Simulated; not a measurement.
Born–Oppenheimer molecular dynamics of BrClH4Sn (7 atoms, charge 0, multiplicity 1). It starts at the highest image of a converged band, a first-order saddle point between two minima.

Theory: RKS PBE0/def2-SVP.

```yaml
ensemble: NVE (velocity Verlet)
time_step: 0.5 fs
steps_asked: 200
starting_velocities_drawn_for: 300 K
seed: 11960
```

First frame:

```xyz
7
Properties=species:S:1:pos:R:3
Sn -0.218 0.000 -0.139
Cl 0.031 0.000 2.577
H 1.495 0.000 0.019
H -0.697 1.474 -0.851
H -0.697 -1.474 -0.851
Br -2.775 0.000 1.144
H -1.419 0.000 2.298
```

Question: What does the run give?

Answer: The run went to its last step.

| Item | Value |
| --- | --- |
| steps done | 200 |
| time covered | 100 fs |
| mean temperature over the second half | 1154 K |
| spread of the potential energy over the second half | 18.0 meV per atom |
| mean potential energy of the second half above the start | -78.8 meV per atom |

The conserved energy stayed within 0.091 meV per atom of its start (net change 0.033 meV per atom), so the integration is sound. The kinetic energy rose, since the run started high on the potential surface and went downhill. It ends in pieces (BrH + ClH3Sn), so much of that is their flight and rotation, not heat. A run of 0.1 ps of so small a system gives no equilibrium averages. The orbitals stay closed-shell, which can raise the energy where a bond breaks towards radicals; this wasn't checked here.

Question: What happens to the structure?

Answer: Between its relaxed ends the band would form Sn1–Br6, Cl2–H7 and break Sn1–Cl2, Br6–H7. These pairs go: Sn1–Br6 2.86 → 3.74 Å, Cl2–H7 1.48 → 2.68 Å, Sn1–Cl2 2.73 → 2.45 Å, Br6–H7 1.78 → 1.40 Å. In the last frame they stand as before the step (other bonds may differ from the relaxed reactants and products). It ends as BrH + ClH3Sn. Pairs count as bonded within 1.25 times the sum of covalent radii (0.12 Å more for H–H). The details hang on the random start.

Question: How do temperature and energy run in time?

Answer: 
```tsv
time (fs)	T (K)	potential energy less start (eV)	conserved less start (meV/atom)
0	300	0.000	0.00
8	196	0.068	0.02
16	265	0.023	0.01
24	338	-0.024	0.04
32	376	-0.049	0.05
40	536	-0.152	0.06
48	755	-0.294	0.03
56	850	-0.355	0.03
64	974	-0.435	0.06
72	1114	-0.526	0.08
80	1223	-0.596	0.07
88	1372	-0.693	0.01
96	1387	-0.703	-0.01
```

Run time: 9.5 min on 2 threads of Arm Neoverse V1, on a shared host, peak memory 0.23 GiB.
